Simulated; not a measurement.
def2 core potentials replace the inner electrons of Sn.

Species: adamantane-like cage (HSn)3(allylSn)O6 (charge 0, multiplicity 1).

Calculation: B3LYP-D3(BJ)/def2-SVP run with an electronic-structure code. No frequencies were computed at this level.

Input:
```yaml
crystal:
  periodic: [false, false, false]
  atoms:
    - { symbol: Sn, position_ang: [1.266999, -0.028542, -0.05898] }
    - { symbol: Sn, position_ang: [0.480321, -2.539635, -2.306572] }
    - { symbol: Sn, position_ang: [-1.506603, 0.156104, -2.119559] }
    - { symbol: Sn, position_ang: [-1.489204, -2.087485, 0.369753] }
    - { symbol: O, position_ang: [1.820589, -1.498233, -1.379063] }
    - { symbol: O, position_ang: [-0.091138, 1.035814, -1.22372] }
    - { symbol: O, position_ang: [-0.08623, -1.100622, 1.145368] }
    - { symbol: O, position_ang: [-2.432819, -0.80425, -0.729087] }
    - { symbol: O, position_ang: [-0.617602, -3.261484, -0.913224] }
    - { symbol: O, position_ang: [-0.638879, -1.234674, -3.159442] }
    - { symbol: H, position_ang: [1.115226, -3.653009, -3.328127] }
    - { symbol: H, position_ang: [-2.509622, 1.057976, -3.048748] }
    - { symbol: H, position_ang: [-2.50781, -2.933834, 1.334498] }
    - { symbol: C, position_ang: [1.947283, 1.533594, 1.553109] }
    - { symbol: C, position_ang: [0.877429, 2.486156, 1.590593] }
    - { symbol: C, position_ang: [-0.203653, 2.311536, 2.361516] }
    - { symbol: H, position_ang: [2.903077, 1.87762, 1.183752] }
    - { symbol: H, position_ang: [2.009641, 0.855228, 2.396713] }
    - { symbol: H, position_ang: [0.961955, 3.35509, 0.9524] }
    - { symbol: H, position_ang: [-0.308679, 1.428292, 2.97195] }
    - { symbol: H, position_ang: [-0.99038, 3.044457, 2.40677] }
basis:
  gaussian: { orbitals: def2-svp }
hamiltonian:
  xc: b3lyp
  dispersion: d3bj
relax:
  max_steps: 150
```

Output:

```
[...]
relax step  12: F+E_penalty+E_count = -38849.38474516 eV  Δ(F+E_penalty+E_count) = -2.540e-3 eV  max|allowed force component| = 1.401e-1 eV/Å  Δτ_max = 0.0774 Å  (35 SCF iters, accepted)
these checks for a lower state are left out or cut short: starts, cluster_reference, orbital_swaps, neighbouring_geometries, increment
3253 factors; integrals over basis functions are off by at most 3.4e-4 eV
mean field -38847.81351194 eV, -1427.6308145699 hartree, gradient 1.5e-5 eV, S^2 0.000000; 0 other end points of the search recorded, 0 dependent functions left out
reference -38847.81394316 eV, -1427.6308304172 hartree; 81, 81 occupied and 189, 189 virtual orbitals, 3253 factors
relax step  13: F+E_penalty+E_count = -38849.37416697 eV  Δ(F+E_penalty+E_count) = +1.058e-2 eV  max|allowed force component| = 3.256e-1 eV/Å  Δτ_max = 0.1247 Å  (34 SCF iters, rejected (line search))
these checks for a lower state are left out or cut short: starts, cluster_reference, orbital_swaps, neighbouring_geometries, increment
3253 factors; integrals over basis functions are off by at most 3.4e-4 eV
mean field -38847.82258618 eV, -1427.6311480420 hartree, gradient 1.3e-5 eV, S^2 0.000000; 0 other end points of the search recorded, 0 dependent functions left out
reference -38847.82301691 eV, -1427.6311638713 hartree; 81, 81 occupied and 189, 189 virtual orbitals, 3253 factors
relax step  14: F+E_penalty+E_count = -38849.38688129 eV  Δ(F+E_penalty+E_count) = -2.136e-3 eV  max|allowed force component| = 6.550e-2 eV/Å  Δτ_max = 0.0593 Å  (35 SCF iters, accepted)
these checks for a lower state are left out or cut short: starts, cluster_reference, orbital_swaps, neighbouring_geometries, increment
3253 factors; integrals over basis functions are off by at most 3.4e-4 eV
mean field -38847.82306286 eV, -1427.6311655597 hartree, gradient 1.2e-5 eV, S^2 0.000000; 0 other end points of the search recorded, 0 dependent functions left out
reference -38847.82349349 eV, -1427.6311813854 hartree; 81, 81 occupied and 189, 189 virtual orbitals, 3253 factors
relax step  15: F+E_penalty+E_count = -38849.38746150 eV  Δ(F+E_penalty+E_count) = -5.802e-4 eV  max|allowed force component| = 2.910e-2 eV/Å  Δτ_max = 0.0275 Å  (36 SCF iters, accepted)
these checks for a lower state are left out or cut short: starts, cluster_reference, orbital_swaps, neighbouring_geometries, increment
3253 factors; integrals over basis functions are off by at most 3.4e-4 eV
mean field evaluation 128: about -38847.8248 eV, gradient 1.3e-5 eV
mean field -38847.82484546 eV, -1427.6312310692 hartree, gradient 1.3e-5 eV, S^2 0.000000; 0 other end points of the search recorded, 0 dependent functions left out
reference -38847.82527599 eV, -1427.6312468909 hartree; 81, 81 occupied and 189, 189 virtual orbitals, 3253 factors
relax step  16: F+E_penalty+E_count = -38849.38819051 eV  Δ(F+E_penalty+E_count) = -7.290e-4 eV  max|allowed force component| = 8.561e-2 eV/Å  Δτ_max = 0.0933 Å  (35 SCF iters, accepted)
these checks for a lower state are left out or cut short: starts, cluster_reference, orbital_swaps, neighbouring_geometries, increment
3253 factors; integrals over basis functions are off by at most 3.4e-4 eV
mean field -38847.82594195 eV, -1427.6312713643 hartree, gradient 1.2e-5 eV, S^2 0.000000; 0 other end points of the search recorded, 0 dependent functions left out
reference -38847.82637259 eV, -1427.6312871903 hartree; 81, 81 occupied and 189, 189 virtual orbitals, 3253 factors
relax step  17: F+E_penalty+E_count = -38849.38857143 eV  Δ(F+E_penalty+E_count) = -3.809e-4 eV  max|allowed force component| = 7.976e-2 eV/Å  Δτ_max = 0.0410 Å  (36 SCF iters, accepted)
these checks for a lower state are left out or cut short: starts, cluster_reference, orbital_swaps, neighbouring_geometries, increment
3253 factors; integrals over basis functions are off by at most 3.4e-4 eV
mean field -38847.82641975 eV, -1427.6312889232 hartree, gradient 1.2e-5 eV, S^2 0.000000; 0 other end points of the search recorded, 0 dependent functions left out
reference -38847.82685043 eV, -1427.6313047506 hartree; 81, 81 occupied and 189, 189 virtual orbitals, 3253 factors
relax step  18: F+E_penalty+E_count = -38849.38881324 eV  Δ(F+E_penalty+E_count) = -2.418e-4 eV  max|allowed force component| = 1.551e-2 eV/Å  Δτ_max = 0.0303 Å  (36 SCF iters, accepted)
these checks for a lower state are left out or cut short: starts, cluster_reference, orbital_swaps, neighbouring_geometries, increment
3253 factors; integrals over basis functions are off by at most 3.4e-4 eV
mean field -38847.82714181 eV, -1427.6313154586 hartree, gradient 1.1e-5 eV, S^2 0.000000; 0 other end points of the search recorded, 0 dependent functions left out
reference -38847.82757261 eV, -1427.6313312902 hartree; 81, 81 occupied and 189, 189 virtual orbitals, 3253 factors
relax step  19: F+E_penalty+E_count = -38849.38893078 eV  Δ(F+E_penalty+E_count) = -1.175e-4 eV  max|allowed force component| = 2.599e-2 eV/Å  Δτ_max = 0.0176 Å  (28 SCF iters, accepted)
these checks for a lower state are left out or cut short: starts, cluster_reference, orbital_swaps, neighbouring_geometries, increment
3253 factors; integrals over basis functions are off by at most 3.4e-4 eV
mean field -38847.82738616 eV, -1427.6313244381 hartree, gradient 1.9e-5 eV, S^2 0.000000; 0 other end points of the search recorded, 0 dependent functions left out
reference -38847.82781703 eV, -1427.6313402725 hartree; 81, 81 occupied and 189, 189 virtual orbitals, 3253 factors
relax step  20: F+E_penalty+E_count = -38849.38897205 eV  Δ(F+E_penalty+E_count) = -4.127e-5 eV  max|allowed force component| = 2.014e-2 eV/Å  Δτ_max = 0.0087 Å  (27 SCF iters, accepted)
these checks for a lower state are left out or cut short: starts, cluster_reference, orbital_swaps, neighbouring_geometries, increment
3253 factors; integrals over basis functions are off by at most 3.4e-4 eV
mean field evaluation 160: about -38847.8276 eV, gradient 2.1e-5 eV
mean field -38847.82755123 eV, -1427.6313305045 hartree, gradient 2.1e-5 eV, S^2 0.000000; 0 other end points of the search recorded, 0 dependent functions left out
reference -38847.82798219 eV, -1427.6313463419 hartree; 81, 81 occupied and 189, 189 virtual orbitals, 3253 factors
relax step  21: F+E_penalty+E_count = -38849.38900588 eV  Δ(F+E_penalty+E_count) = -3.383e-5 eV  max|allowed force component| = 8.357e-3 eV/Å  Δτ_max = 0.0085 Å  (26 SCF iters, accepted)
these checks for a lower state are left out or cut short: starts, cluster_reference, orbital_swaps, neighbouring_geometries, increment
3253 factors; integrals over basis functions are off by at most 3.4e-4 eV
mean field -38847.82779815 eV, -1427.6313395786 hartree, gradient 2.5e-5 eV, S^2 0.000000; 0 other end points of the search recorded, 0 dependent functions left out
reference -38847.82822926 eV, -1427.6313554218 hartree; 81, 81 occupied and 189, 189 virtual orbitals, 3253 factors
relax step  22: F+E_penalty+E_count = -38849.38904824 eV  Δ(F+E_penalty+E_count) = -4.236e-5 eV  max|allowed force component| = 1.425e-2 eV/Å  Δτ_max = 0.0156 Å  (27 SCF iters, accepted)
these checks for a lower state are left out or cut short: starts, cluster_reference, orbital_swaps, neighbouring_geometries, increment
3253 factors; integrals over basis functions are off by at most 3.4e-4 eV
mean field -38847.82788749 eV, -1427.6313428619 hartree, gradient 2.6e-5 eV, S^2 0.000000; 0 other end points of the search recorded, 0 dependent functions left out
reference -38847.82831870 eV, -1427.6313587083 hartree; 81, 81 occupied and 189, 189 virtual orbitals, 3253 factors
relax step  23: F+E_penalty+E_count = -38849.38907076 eV  Δ(F+E_penalty+E_count) = -2.253e-5 eV  max|allowed force component| = 1.662e-2 eV/Å  Δτ_max = 0.0100 Å  (26 SCF iters, accepted)
these checks for a lower state are left out or cut short: starts, cluster_reference, orbital_swaps, neighbouring_geometries, increment
3253 factors; integrals over basis functions are off by at most 3.4e-4 eV
mean field -38847.82797724 eV, -1427.6313461600 hartree, gradient 2.4e-5 eV, S^2 0.000000; 0 other end points of the search recorded, 0 dependent functions left out
reference -38847.82840856 eV, -1427.6313620109 hartree; 81, 81 occupied and 189, 189 virtual orbitals, 3253 factors
relax step  24: F+E_penalty+E_count = -38849.38910153 eV  Δ(F+E_penalty+E_count) = -3.077e-5 eV  max|allowed force component| = 1.366e-2 eV/Å  Δτ_max = 0.0142 Å  (27 SCF iters, accepted)
these checks for a lower state are left out or cut short: starts, cluster_reference, orbital_swaps, neighbouring_geometries, increment
3253 factors; integrals over basis functions are off by at most 3.4e-4 eV
mean field -38847.82797307 eV, -1427.6313460066 hartree, gradient 1.2e-5 eV, S^2 0.000000; 0 other end points of the search recorded, 0 dependent functions left out
reference -38847.82840452 eV, -1427.6313618624 hartree; 81, 81 occupied and 189, 189 virtual orbitals, 3253 factors
relax step  25: F+E_penalty+E_count = -38849.38913947 eV  Δ(F+E_penalty+E_count) = -3.794e-5 eV  max|allowed force component| = 9.568e-3 eV/Å  Δτ_max = 0.0174 Å  (36 SCF iters, accepted)
these checks for a lower state are left out or cut short: starts, cluster_reference, orbital_swaps, neighbouring_geometries, increment
3253 factors; integrals over basis functions are off by at most 3.5e-4 eV
mean field evaluation 192: about -38847.8279 eV, gradient 1.2e-5 eV
mean field -38847.82793688 eV, -1427.6313446769 hartree, gradient 1.2e-5 eV, S^2 0.000000; 0 other end points of the search recorded, 0 dependent functions left out
reference -38847.82836849 eV, -1427.6313605383 hartree; 81, 81 occupied and 189, 189 virtual orbitals, 3253 factors
relax step  26: F+E_penalty+E_count = -38849.38917320 eV  Δ(F+E_penalty+E_count) = -3.373e-5 eV  max|allowed force component| = 1.176e-2 eV/Å  Δτ_max = 0.0305 Å  (36 SCF iters, accepted)
these checks for a lower state are left out or cut short: starts, cluster_reference, orbital_swaps, neighbouring_geometries, increment
3253 factors; integrals over basis functions are off by at most 3.5e-4 eV
mean field -38847.82767924 eV, -1427.6313352087 hartree, gradient 1.2e-5 eV, S^2 0.000000; 0 other end points of the search recorded, 0 dependent functions left out
reference -38847.82811090 eV, -1427.6313510721 hartree; 81, 81 occupied and 189, 189 virtual orbitals, 3253 factors
relax step  27: F+E_penalty+E_count = -38849.38918238 eV  Δ(F+E_penalty+E_count) = -9.179e-6 eV  max|allowed force component| = 1.315e-2 eV/Å  Δτ_max = 0.0167 Å  (36 SCF iters, accepted)
these checks for a lower state are left out or cut short: starts, cluster_reference, orbital_swaps, neighbouring_geometries, increment
3253 factors; integrals over basis functions are off by at most 3.5e-4 eV
mean field -38847.82778497 eV, -1427.6313390941 hartree, gradient 1.1e-5 eV, S^2 0.000000; 0 other end points of the search recorded, 0 dependent functions left out
reference -38847.82821659 eV, -1427.6313549560 hartree; 81, 81 occupied and 189, 189 virtual orbitals, 3253 factors
relax step  28: F+E_penalty+E_count = -38849.38920515 eV  Δ(F+E_penalty+E_count) = -2.277e-5 eV  max|allowed force component| = 9.398e-3 eV/Å  Δτ_max = 0.0056 Å  (27 SCF iters, accepted)
3253 factors; integrals over basis functions are off by at most 3.5e-4 eV
mean field evaluation 224: about -38847.8278 eV, gradient 7.4e-4 eV
mean field -38847.82778497 eV, -1427.6313390941 hartree, gradient 1.1e-5 eV, S^2 0.000000; 1 other end points of the search recorded, 0 dependent functions left out
reference -38847.82821659 eV, -1427.6313549560 hartree; 81, 81 occupied and 189, 189 virtual orbitals, 3253 factors
Total energy: -38849.38963677 eV, -1427.6887360892 hartree
Atom 0 at     0.628895     0.033029     0.108133 Å, force    -0.002206    -0.004251    -0.000726 eV/Å
Atom 1 at     0.730536    -2.481769    -2.227933 Å, force     0.000922     0.000807     0.003134 eV/Å
Atom 2 at    -1.668435    -0.046787    -2.443472 Å, force     0.001259     0.000486     0.003256 eV/Å
Atom 3 at    -1.814564    -2.379081     0.061625 Å, force     0.002630     0.002118    -0.001184 eV/Å
Atom 4 at     1.698574    -1.235899    -1.011495 Å, force     0.000343    -0.000134    -0.001540 eV/Å
Atom 5 at    -0.513714     1.009615    -1.213771 Å, force     0.001040     0.000865     0.000607 eV/Å
Atom 6 at    -0.646669    -1.145360     1.100509 Å, force     0.000441     0.001595     0.000934 eV/Å
Atom 7 at    -2.761944    -1.207334    -1.244997 Å, force    -0.000061    -0.002172    -0.000862 eV/Å
Atom 8 at    -0.552260    -3.452744    -1.048948 Å, force    -0.002173    -0.000077    -0.000785 eV/Å
Atom 9 at    -0.417107    -1.303961    -3.356493 Å, force    -0.001509    -0.000147    -0.000337 eV/Å
Atom 10 at     1.746235    -3.509378    -3.124699 Å, force    -0.000110     0.000520    -0.000444 eV/Å
Atom 11 at    -2.595114     0.894078    -3.514692 Å, force     0.000356    -0.000606    -0.000722 eV/Å
Atom 12 at    -2.857323    -3.322162     1.017906 Å, force    -0.000103    -0.000262    -0.000681 eV/Å
Atom 13 at     1.772268     1.373316     1.367156 Å, force     0.005195     0.002240     0.004506 eV/Å
Atom 14 at     0.949523     2.562172     1.734870 Å, force    -0.001225     0.004605    -0.000901 eV/Å
Atom 15 at     0.418333     2.779194     2.943475 Å, force     0.003321    -0.000447     0.002518 eV/Å
Atom 16 at     2.659301     1.628916     0.768006 Å, force    -0.007594    -0.001986     0.005299 eV/Å
Atom 17 at     2.081369     0.777289     2.238215 Å, force    -0.003297     0.005100    -0.009398 eV/Å
Atom 18 at     0.760753     3.283023     0.930285 Å, force     0.001800    -0.007712     0.006935 eV/Å
Atom 19 at     0.567554     2.077097     3.770663 Å, force    -0.002501     0.006845    -0.007974 eV/Å
Atom 20 at    -0.186310     3.666844     3.145556 Å, force     0.003472    -0.007386    -0.001638 eV/Å
Dipole moment:     0.150151     0.184243     0.166712 e Å
```

Cost: about 30 core-minutes (a rough figure).
